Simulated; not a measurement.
Trial structure: C2H9ClSi2 (intended: SMILES C[C@@H]([SiH3])[SiH2]Cl), bond Si3-H12 stretched by 0.9 A.

```xyz
14

C     -0.2534     1.5281     0.1686
C      0.1257     0.0953     0.5362
Si    -1.3578    -1.0389     0.3802
Si     1.4965    -0.5394    -0.5748
Cl     3.2262     0.6089    -0.3000
H      0.6232     2.1991     0.2908
H     -0.6072     1.5867    -0.8836
H     -1.0598     1.8933     0.8398
H      0.4812     0.0671     1.5876
H     -0.9735    -2.4062     0.7612
H     -2.4290    -0.5677     1.2703
H     -2.1322    -1.0289    -1.8604
H      1.0692    -0.4577    -1.9796
H      1.7909    -1.9398    -0.2361
```
Charge 0, spin multiplicity 1.

The numbers are results of PBE/def2-TZVP, restricted as run, not measurements.

After 12 energy evaluations the energy has fallen by 2.27 eV and the intended bonds are there. Against the start: Newly counted as bonds: Si3–H12 (2.37 → 1.50 Å). The end point (C1): minimum.

Final geometry:
```xyz
14

C     -0.2629     1.5545     0.1516
C      0.0902     0.0799     0.4447
Si    -1.4252    -1.0463     0.2605
Si     1.5149    -0.5473    -0.6037
Cl     3.2116     0.6194    -0.2992
H      0.6039     2.2136     0.3080
H     -0.5947     1.6879    -0.8895
H     -1.0752     1.9102     0.8035
H      0.4166    -0.0286     1.4958
H     -1.0975    -2.4574     0.6350
H     -2.5232    -0.5509     1.1495
H     -1.9180    -1.0263    -1.1530
H      1.1834    -0.4582    -2.0575
H      1.8762    -1.9507    -0.2456
```

Bonds are judged by distance (1.2 times the sum of covalent radii, 1.32 for bridging hydrogen, 1.5 where pieces are held stiffly; atoms across a flat four-ring of two O, N, S or halogen bridges, and doubly bridged s-block atoms, are not joined).
